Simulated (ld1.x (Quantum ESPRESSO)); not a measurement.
**Os: PAW pseudisation with PBE, scalar-relativistic reference atom.**

ld1.x (Quantum ESPRESSO) 7.5 was run on this input:

```
&input
   title='Os', zed=76., rel=1, dft='PBE', iswitch=3,
   config='[Xe] 4f14 5d6 6s2 6p0',
   nld=3, rlderiv=2.75, eminld=-9.0, emaxld=5.0, deld=0.04
 /
 &inputp
   pseudotype=3, lpaw=.true., tm=.true., lloc=-1, rcloc=1.25,
   nlcc=.true., new_core_ps=.true.,
   which_augfun='PSQ', rmatch_augfun=0.95,
   file_pseudopw='Os.UPF', file_wfcaegen='ae.wfc', file_wfcncgen='nc.wfc', file_beta='beta', file_chi='chi', file_wfcusgen='us.wfc'
 /
6
5S  1  0   2.00   0.00  1.30  1.45  0.0
6S  2  0   2.00   0.00  1.30  1.45  0.0
5P  2  1   6.00   0.00  1.70  2.30  0.0
6P  3  1   0.00   0.00  1.70  2.30  0.0
5D  3  2   6.00   0.00  1.95  2.55  0.0
5D  3  2   0.00   2.10  1.95  2.55  0.0
 &test
   configts(1)='5s2 5p6 5d6 6s2 6p0'
 /
```

Command:

```bash
ld1.x < Os.in > Os.out
```

Output (shortened: banner, matrices, multipoles, cross overlaps and the repeated all-electron block are left out):

```
[... start of the log left out ...]
     s(5D/5D) =  1.000000  <r> =   1.8168  <r2> =    3.9997  r(max) =   1.3590
     s(6S/6S) =  1.000000  <r> =   2.9803  <r2> =   10.1824  r(max) =   2.4763
     s(6P/6P) =  1.000000  <r> =   4.6965  <r2> =   26.2011  r(max) =   3.5582

     ------------------------ End of All-electron run ------------------------

     --------------------- Generating PAW atomic setup --------------------

      Generating local potential from pseudized AE potential:
      Matching radius rcloc =   1.2500

      Local pseudo, rcloc= 1.245 Estimated cut-off energy=    16.21 Ry

      Computing core charge for nlcc:

       r > 0.80 : true rho core
      Core charge pseudized with two Bessel functions
      Integrated core pseudo-charge :  29.80
      Wfc-us  5S rcutus= 1.447  Estimated cut-off energy=    25.71 Ry
      Wfc-us  6S rcutus= 1.447  Estimated cut-off energy=    49.69 Ry
      Wfc-us  5P rcutus= 2.326  Estimated cut-off energy=    16.51 Ry
      Wfc-us  6P rcutus= 2.326  Estimated cut-off energy=    12.54 Ry
      Wfc-us  5D rcutus= 2.571  Estimated cut-off energy=    17.84 Ry
      Wfc-us  5D rcutus= 2.571  Estimated cut-off energy=    15.67 Ry

     Required augmentation: PSQ   radius:    0.950000

     Q pseudized with Bessel functions
     Expected ecutrho=     385.2896 due to l1=  2   l2=  2

 %%%%%%%%%%%%%%%%%%%%%%%%%%%%%%%%%%%%%%%%%%%%%%%%%%%%%%%%%%%%%%%%%%%%%%%%%%%%%%
     Error in routine new_paw_hamiltonian (1):
     negative rho
 %%%%%%%%%%%%%%%%%%%%%%%%%%%%%%%%%%%%%%%%%%%%%%%%%%%%%%%%%%%%%%%%%%%%%%%%%%%%%%

     stopping ...
```

The run stopped because the spherical valence density built from the smooth waves and the augmentation charge turned negative at some radius.

The run took about 0.15 s on one core of a shared server CPU.
